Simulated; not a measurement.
Excited configurations of Pa31+: one electron is placed in a higher orbital outside [Kr] 4d10 4f13. The ground configuration is [Kr] 4d10 4f14. Method: scalar-relativistic Kohn-Sham, PBE, spin-polarised, spherical densities, finite nucleus; open shells are filled with parallel spins first (spin-orbit coupling, left out, can overturn this in heavy ions); Fermi nuclear charge, rms radius 5.6995 fm; computed with a radial shooting solver on a logarithmic mesh with Libxc functionals. Excitation = E - E(ground); binding = E(ion) - E, where the ion is the core of charge +32; n* = 32/sqrt(2 binding) in atomic units. These energies are relativistic, and a one-electron ion of charge +32 with no core already has n* below n in this formula (scalar-relativistic equation, point nucleus: 5s 4.976, 5p 4.986, 5f 4.996, 6s 5.976, 6f 5.996, 7s 6.975, 7p 6.985, 7d 6.992).

| outer orbital | excitation (eV) | binding (eV) | n* | eigenvalue (eV) |
|---|---|---|---|---|
| 5s | 137.49 | 1088.4 | 3.578 | -1071.2 |
| 5p | 257.87 | 968.02 | 3.794 | -952.17 |
| 5f | 524.27 | 701.63 | 4.456 | -687.23 |
| 6s | 566.69 | 659.20 | 4.597 | -650.52 |
| 6f | 758.54 | 467.35 | 5.460 | -459.91 |
| 7s | 781.28 | 444.61 | 5.598 | -438.54 |
| 7p | 814.28 | 411.61 | 5.818 | -405.93 |
| 7d | 852.30 | 373.59 | 6.107 | -368.34 |

The Delta-SCF ionisation energy is 1225.9 eV (NIST Atomic Spectra Database: 1150 eV, theoretical). Self-interaction in the functional shifts the binding energies and quantum defects, so they are the method's values and not measured ones. Open shells are spherical and high-spin; term and fine-structure splittings are not resolved. Spin-orbit splitting is averaged out at the scalar-relativistic level.

Timing: 10 timed runs behind this took 0.15 to 0.18 s of wall time each (median 0.17 s), on one thread (processor not recorded).
